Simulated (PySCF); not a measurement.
# Dy(II) with different ligands

Computed with PySCF 2.14.0, PBE0, def2-SVP on the ligands, density fitting, scalar-relativistic core potentials, no spin-orbit coupling, vacuum. The metal has lcecp-0-SVP with ECP56. Each complex is relaxed within the symmetry of a template of the same shape. Distances are means of the shortest metal–ligand contacts, charges and spins Mulliken's; removal energies are rigid, with the ligand's formal charge and no counterpoise, so too large; for an anion taken off a cation in vacuum most of it is the attraction of opposite charges, and multiply charged cations can part far more cheaply with an electron moved from ligand to metal. lcecp potentials hold a fixed number of 4f electrons in the core, out of states, spins and gaps. Ligands: MeCN acetonitrile.

```tsv
complex	point group	M–first ligand (Å)	charge on M (e)	removal of one first-named ligand (eV)	strongest infrared band, degenerate modes summed (cm⁻¹)	unstable modes (below −25 cm⁻¹)
[Dy(H2O)]2+	C2v	2.386	1.77	2.51	578	0
[Dy(NH3)]2+	C3v	2.542	1.71	2.76	3505	0
[Dy(CO)]2+	C∞v	2.802	1.82	1.11	2389	0
[Dy(H2CO)]2+	C2v	2.307	1.75	2.71	1759	0
[Dy(PH3)]2+	C3v	3.096	1.62	2.10	–	0
[Dy(MeCN)]2+	C3v	2.407	1.71	3.23	–	0
```

Task: What does the calculation give for [Dy(HCN)]2+?

Result: point group: C∞v, M–first ligand (Å): 2.473, charge on M (e): 1.77, removal of one first-named ligand (eV): 2.52, strongest infrared band, degenerate modes summed (cm⁻¹): 2243, unstable modes (below −25 cm⁻¹): 0.
```xyz
4

Dy    0.0000    0.0000   -0.3192
N     0.0000    0.0000    2.1539
C     0.0000    0.0000    3.3075
H     0.0000    0.0000    4.4021
```

One start shape was tried for each, so a minimum needn't be the lowest isomer. Oxidation states forced by the potential, rare, strongly oxidising or of another configuration in reality: [Dy(H2O)]2+, [Dy(NH3)]2+, [Dy(CO)]2+, [Dy(HCN)]2+, [Dy(H2CO)]2+, [Dy(PH3)]2+, [Dy(MeCN)]2+.

Run times: 28 timed runs behind this (inputs of 3 to 7 atoms) needed 0.1 to 34 s of wall time each (median 5.6 s), on 2 threads of various AMD EPYC, Arm Neoverse and Intel Xeon processors. The hosts were shared with other jobs.
